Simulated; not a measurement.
Results of a calculation; reference values are marked as such.
Species: As I. Configuration: [Ar] 3d10 4s1.5 4p3 4f0.5 (fractional occupations, a model configuration). Level of theory: scalar-relativistic Kohn-Sham, LDA (Slater exchange, Perdew-Wang correlation), spin-polarised, spherical densities, finite nucleus; open shells are filled with parallel spins first; Fermi nuclear charge, rms radius 4.0968 fm (a radial shooting solver on a logarithmic mesh with Libxc functionals).

Local quantities along the radius. ELF = 1/(1 + alpha^2) is the electron localisation function; alpha = (tau - tau_W)/tau_unif compares the Pauli kinetic energy density with that of the uniform gas (summed over spins); -r V(r) is the screened charge that the Kohn-Sham potential of spin up presents (atomic units). tau is taken from the large components.

r (bohr),ELF,alpha,-r V(r)
0.001821,1.000,0.01873,32.75
0.002154,1.000,0.01887,32.71
0.002569,1.000,0.01920,32.65
0.003039,1.000,0.01972,32.59
0.003623,1.000,0.02051,32.51
0.004286,1.000,0.02156,32.41
0.005111,0.999,0.02304,32.30
0.006046,0.999,0.02494,32.17
0.007209,0.999,0.02762,32.01
0.008528,0.999,0.03107,31.83
0.01017,0.999,0.03605,31.61
0.01203,0.998,0.04273,31.36
0.01434,0.997,0.05285,31.05
0.01697,0.996,0.06724,30.71
0.02023,0.992,0.09060,30.30
0.02394,0.984,0.1265,29.84
0.02854,0.965,0.1900,29.30
0.03376,0.920,0.2951,28.71
0.04026,0.807,0.4883,28.01
0.04763,0.614,0.7929,27.25
0.05679,0.402,1.220,26.37
0.06718,0.300,1.528,25.43
0.08011,0.322,1.451,24.35
0.09476,0.457,1.091,23.23
0.113,0.644,0.7442,21.94
0.1337,0.761,0.5604,20.62
0.1594,0.794,0.5097,19.16
0.1886,0.729,0.6097,17.70
0.2248,0.512,0.9761,16.10
0.266,0.285,1.584,14.53
0.3171,0.251,1.727,12.86
0.3752,0.424,1.167,11.26
0.4474,0.658,0.7217,9.599
0.5292,0.761,0.5604,8.093
0.631,0.768,0.5496,6.675
0.7465,0.694,0.6633,5.522
0.8901,0.512,0.9758,4.530
1.053,0.299,1.532,3.763
1.256,0.210,1.940,3.127
1.485,0.318,1.464,2.652
1.771,0.599,0.8190,2.248
2.095,0.772,0.5433,1.925
2.498,0.807,0.4888,1.639
2.955,0.754,0.5707,1.407
3.524,0.603,0.8106,1.196
4.169,0.366,1.317,1.012
4.971,0.131,2.581,0.8339
5.88,0.026,6.128,0.6797
7.012,0.001,35.19,0.5427
8.295,0.000,580.0,0.4513
9.891,0.000,284.3,0.4317
11.7,0.000,101.2,0.4512
13.95,0.000,46.72,0.4900
16.5,0.002,24.08,0.5437
19.68,0.005,13.52,0.6100
23.28,0.011,9.286,0.6614
27.76,0.015,8.239,0.6627
32.84,0.009,10.45,0.5811
39.16,0.002,20.81,0.4194
46.32,0.000,62.51,0.2503

On this mesh the ELF has minima near r = 0.067, 0.32, 1.3 bohr, which separate the shells, and maxima near 0.16 (0.79), 0.63 (0.77), 2.5 (0.81).

The calculation behind this needed 0.24 s on one thread (processor not recorded).
